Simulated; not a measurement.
Ionisation ladder of rhodium, from Rh39+ to Rh41+. Each ion is in the ground configuration listed by NIST, and IE = E(next ion) - E(this ion). Method: scalar-relativistic Kohn-Sham, r2SCAN, spin-polarised, spherical densities, finite nucleus; open shells are filled with parallel spins first (spin-orbit coupling, left out, can overturn this in heavy ions); meta-GGA in the generalised Kohn-Sham scheme; Fermi nuclear charge, rms radius 4.4945 fm; computed with a radial shooting solver on a logarithmic mesh with Libxc functionals.

Rh39+: configuration [He] 2s2 2p2; E (hartree) -2972.22544; IE, Delta-SCF (eV) 5871.7; -e(HOMO) (eV) 5780.0; HOMO 2p up; <r> HOMO (bohr) 0.116; IE, NIST (eV) 5940; kind semi-emp.; error (eV) -68.3
Rh40+: configuration [He] 2s2 2p1; E (hartree) -2756.44421; IE, Delta-SCF (eV) 6052.9; -e(HOMO) (eV) 5964.5; HOMO 2p up; <r> HOMO (bohr) 0.115; IE, NIST (eV) 6161; kind semi-emp.; error (eV) -108.1
Rh41+: configuration [He] 2s2; E (hartree) -2534.00320; IE, Delta-SCF (eV) 6442.8; -e(HOMO) (eV) 6382.4; HOMO 2s; <r> HOMO (bohr) 0.133; IE, NIST (eV) 6444; kind semi-emp.; error (eV) -1.2

Reference values: NIST Atomic Spectra Database (exp. = measured, semi-emp. = semi-empirical, theory = theoretical value adopted there). The ionisation energy per charge of the ion left behind rises most, in proportion, at Rh41+ ([He] 2s2), from 147.63 to 153.40 eV. Against the entries that are not theoretical the mean signed error is -1.0 % and the largest -1.8 %. Open shells are spherical and high-spin; term and fine-structure splittings are not resolved.

Run times: 4 timed runs behind this needed 0.04 to 3.4 s of wall time each, on one thread (processor not recorded).
